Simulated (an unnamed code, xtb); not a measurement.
# C3H3In: which of two structures lies lower

Structure a is `[In][C]1=CC1`, a singlet and structure b is a singlet given by its coordinates. Both are isolated molecules in the gas phase, relaxed with PBE0-D3(BJ)/def2-SVP.

a (Å):

```xyz
7

C    -0.4890   -0.7884    0.4042
C     0.7738   -1.1391    0.5083
C    -0.1398   -2.2931    0.4850
In   -2.0629    0.7894    0.2325
H     1.8138   -0.8219    0.5716
H    -0.2289   -2.9172   -0.4191
H    -0.3607   -2.8496    1.4103
```

b (Å):

```xyz
7

C    -0.6671   -0.0933    1.0176
C     0.8253    0.0681   -1.0969
C     0.1553   -0.2329   -0.0423
In   -0.1654    2.1758   -0.7127
H    -1.7145   -0.4049    0.9548
H    -0.2607    0.0848    2.0183
H     1.4896   -0.5040   -1.7419
```

Close contacts (Å): C1–C3 1.35, C2–C3 1.29, C2–In4 2.36, C3–In4 2.52, C1–H5 1.09, C1–H6 1.09, C2–H7 1.09.

Question: Which of the two would you expect CCSD(T)/def2-TZVP electronic energies to favour?

Answer: Structure b; the calculation gives E(b) − E(a) = −1.067 eV.

How the difference moves with the method:

```tsv
level	geometry	E(b) − E(a) (eV)	departure from the last row (eV)	job, with rough time for the two
PBE0-D3(BJ)/def2-SVP	PBE0-D3(BJ)/def2-SVP	−0.905	+0.162	optimisation, 18 s
HF/def2-TZVP	PBE0-D3(BJ)/def2-SVP	−0.908	+0.159	part of the CCSD(T) run
MP2/def2-TZVP	PBE0-D3(BJ)/def2-SVP	−1.107	−0.040	part of the CCSD(T) run
CCSD(T)/def2-TZVP	PBE0-D3(BJ)/def2-SVP	−1.067		single point, 27 s
```

None of the levels shown reverses the order. The largest departure from CCSD(T)/def2-TZVP is that of PBE0-D3(BJ)/def2-SVP, 0.162 eV. Levels run at GFN2-xTB geometries aren't shown.

With harmonic frequencies from PBE0-D3(BJ)/def2-SVP (ideal gas, rigid rotor, one conformer each, 298.15 K, 1 atm): on the last row, ΔE + ΔZPE = −1.100, ΔH = −1.098, ΔG = −1.089 eV.

The correlated steps freeze 7 core orbitals; the filled d shell of In is correlated, in a basis made for valence electrons. Atoms past krypton carry core potentials in the def2 sets and no spin–orbit term is included. Codes used: unnamed code; the last row on 2 threads of AMD EPYC 9B45 (Zen 5) on a shared host.
